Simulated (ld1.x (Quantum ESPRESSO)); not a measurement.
**plutonium (Pu), PAW: configuration errors across variants**

plutonium, PAW, made with ld1.x (Quantum ESPRESSO) 7.5 (PBEsol, scalar-relativistic). Core [Xe] 4f14 5d10, reference 5f6 6s2 6p6 6d0 7s1.5 7p0 (charge +0.5). Waves: 6s (bound): rcut 1.80, rcutus 2.10 bohr; 7s (bound): rcut 1.80, rcutus 2.10 bohr; 6p (bound): rcut 2.50, rcutus 2.85 bohr; 7p (bound, empty): rcut 2.50, rcutus 2.85 bohr; 6d (bound, empty): rcut 2.65, rcutus 2.80 bohr; 6d channel at 1.1 Ry: rcut 2.65, rcutus 2.80 bohr; 5f (bound): rcut 1.40, rcutus 1.80 bohr; 5f channel at 0.95 Ry: rcut 1.40, rcutus 1.80 bohr. Local part: all-electron potential smoothed inside 1.45 bohr (lloc = -1). Core correction: Bessel-smoothed model core inside 1.60 bohr. Augmentation charge: BESSEL, radius 1.50 bohr.

All-electron excitation energies from the reference (eV): (1) 5f6 6s2 6p6 6d0 7s2 7p0 -2.546; (2) 5f6 6s2 6p6 6d0 7s1 7p0 3.809; (3) 5f6 6s2 6p6 6d0 7s0 7p0 15.458.

The overlap operator is not positive definite (basis up to 400 Ry) in “base”, “local potential all-electron potential smoothed inside 2.65 bohr (lloc = -1)”, “waves 6p (bound): rcut 2.50, rcutus 3.16 bohr; 7p (bound): rcut 2.50, rcutus 3.16 bohr”, “core correction Bessel-smoothed model core inside 1.42 bohr”, “waves 5f (bound): rcut 1.10, rcutus 1.16 bohr; 5f channel at 0.95 Ry: rcut 1.10, rcutus 1.16 bohr”, “all radii but the core radius scaled by about 1.07 (s 2.24, p 3.04, d 2.98, f 1.92 bohr, rcut 1.92/2.66/2.82/1.50); local potential all-electron potential smoothed inside 1.54 bohr (lloc = -1); augmentation BESSEL, radius 1.60 bohr”, “local potential all-electron potential smoothed inside 1.64 bohr (lloc = -1)”, “waves 6s (bound): rcut 1.80, rcutus 2.22 bohr; 7s (bound): rcut 1.80, rcutus 2.22 bohr”, “waves 6d (bound): rcut 2.18, rcutus 2.32 bohr; 6d channel at 1.1 Ry: rcut 2.18, rcutus 2.32 bohr”. Such files are unfit for use, however small their errors in these radial tests.

Tests that are not counted but printed errors over 1 eV. “waves 5f (bound): rcut 1.10, rcutus 1.16 bohr; 5f channel at 0.95 Ry: rcut 1.10, rcutus 1.16 bohr”: 5f5 6s2 6p6 6d0 7s2 7p0 (solver errors, printed error -1465 eV).

2 further variants failed, have other tests or another functional or relativity, and are left out.

A true bound ghost makes a file unfit for plane-wave use even where its test errors are small: the radial tests pick states by their node count and pass the ghost by. Where a test does run into it, the solver fails or the error is huge.

Errors AE − PS in meV (a dash: test not solved or not reliable):

```csv
change,(1),(2),(3),bound ghosts
base,+2.2,-3.3,-13,"s (p, d not tested, overlap not positive)"
local potential all-electron potential smoothed inside 2.65 bohr (lloc = -1),+2.7,-3.3,-13,not determined (overlap not positive)
"waves 6p (bound): rcut 2.50, rcutus 3.16 bohr; 7p (bound): rcut 2.50, rcutus 3.16 bohr",+2.6,-3.2,-14,"s (p, d not tested, overlap not positive)"
core correction Bessel-smoothed model core inside 1.42 bohr,+2.3,-3.3,-13,"s (p, d not tested, overlap not positive)"
"waves 5f (bound): rcut 1.10, rcutus 1.16 bohr; 5f channel at 0.95 Ry: rcut 1.10, rcutus 1.16 bohr",+1.9,-2.8,-13,"s (p, d not tested, overlap not positive)"
"all radii but the core radius scaled by about 1.07 (s 2.24, p 3.04, d 2.98, f 1.92 bohr, rcut 1.92/2.66/2.82/1.50); local potential all-electron potential smoothed inside 1.54 bohr (lloc = -1); augmentation BESSEL, radius 1.60 bohr",–,–,–,not determined (overlap not positive)
local potential all-electron potential smoothed inside 1.64 bohr (lloc = -1),+2.8,-3.1,-12,not determined (overlap not positive)
"waves 6s (bound): rcut 1.80, rcutus 2.22 bohr; 7s (bound): rcut 1.80, rcutus 2.22 bohr",+2.1,-3.3,-13,not determined (overlap not positive)
"waves 6d (bound): rcut 2.18, rcutus 2.32 bohr; 6d channel at 1.1 Ry: rcut 2.18, rcutus 2.32 bohr",+2.2,-3.3,-13,"s (p not tested, overlap not positive)"
```

Question: Give the same row for: wave 5f channel at 0.95 Ry: rcut 1.40, rcutus 1.80 bohr becomes 5f channel at 0.1 Ry: rcut 1.40, rcutus 1.80 bohr.

Answer: +2.1, -3.3, -13; bound ghosts: s (p, d not tested, overlap not positive). Its overlap operator is not positive definite in a basis up to 400 Ry (lowest eigenvalue p -0.31, d -1.28), so the file is unfit for use: the generalised eigenproblem breaks down once the basis is large enough, and its test numbers describe a broken file.

Run times: 10 timed runs behind this needed 3.3 to 7.4 s of wall time each (median 3.7 s), on one thread (processor not recorded).
